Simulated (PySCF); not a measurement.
These 3 structures share the formula C4H12OSi2. Method: PySCF 2.14.0, PBE0-D3(BJ)/def2-SVP geometry optimisation, gas phase. Energies are electronic, without zero-point or thermal terms, for one conformer each. No frequencies were run at this level. Point groups hold within 0.08 Å.

Question: Order them by energy at this level, lowest first, and give relative energies in kcal/mol.
A. `[CH3:1][CH2:2][O:3][SiH:4]1[CH2:5][SiH2:6][CH2:7]1` with C1–C2–O3–Si4 -176°, C2–O3–Si4–C5 -72°
B. `[SiH3:1][O:2][SiH:3]1[CH2:4][CH2:5][CH2:6][CH2:7]1` with Si1–O2–Si3–C4 -170°, O2–Si3–C4–C5 -128°, Si3–C4–C5–C6 35°, C4–C5–C6–C7 -50°, C5–C6–C7–Si3 38°
C. `[CH3:1][CH2:2][Si@@H:3]1[CH2:4][CH2:5][SiH2:6][O:7]1` with C1–C2–Si3–C4 -65°, C2–Si3–C4–C5 -146°, Si3–C4–C5–Si6 33°, C4–C5–Si6–O7 -27°, C5–Si6–O7–Si3 9°

Answer: C (0.0), B (5.9), A (35.3).

As drawn, the highest has a four-membered ring, which the lowest lacks.

```json
{"SMILES": "CC[Si@@H]1CC[SiH2]O1", "E (Eh)": "-813.09722", "E rel (kcal/mol)": "0.0", "dipole (D)": "1.71", "point group": "C1", "A, B, C (MHz)": "3791, 1081, 924.8"}
{"SMILES": "[SiH3]O[SiH]1CCCC1", "E (Eh)": "-813.08782", "E rel (kcal/mol)": "5.9", "dipole (D)": "0.71", "point group": "C1", "A, B, C (MHz)": "4108, 913.2, 839.6"}
{"SMILES": "CCO[SiH]1C[SiH2]C1", "E (Eh)": "-813.04091", "E rel (kcal/mol)": "35.3", "dipole (D)": "1.04", "point group": "C1", "A, B, C (MHz)": "4218, 860.9, 830.0"}
```

Question: How do the relative energies change in single points at PBE0/pcSseg-1 (no added dispersion term) on the same geometries?

Answer: 
| SMILES | PBE0-D3(BJ)/def2-SVP (kcal/mol) | PBE0/pcSseg-1 (kcal/mol) | shift |
| --- | --- | --- | --- |
| CC[Si@@H]1CC[SiH2]O1 | 0.0 | 0.0 | 0.0 |
| [SiH3]O[SiH]1CCCC1 | 5.9 | 6.1 | +0.2 |
| CCO[SiH]1C[SiH2]C1 | 35.3 | 34.3 | -1.0 |

Each column counts from its own lowest isomer. The order is unchanged; the largest shift is 1.0 kcal/mol.

Question: As an exercise, what shares would exp(−E/RT) give at 2000 K from these electronic energies alone (no entropy, no degeneracies)?

Answer: RT = 3.974 kcal/mol: CC[Si@@H]1CC[SiH2]O1 81.5 %, [SiH3]O[SiH]1CCCC1 18.5 %, CCO[SiH]1C[SiH2]C1 under 0.1 %.

Wall time of the runs with 19 atoms in the input: PBE0/pcSseg-1 NMR shielding (3 runs), 23 to 46 s each; PBE0-D3(BJ)/def2-SVP geometry optimisation (3 runs), 68 s to 7.2 min each. They ran on one thread of Arm Neoverse N1 or Arm Neoverse V2 (where recorded). Each time covers all that its run computed. Some hosts were shared, so the times are rough.
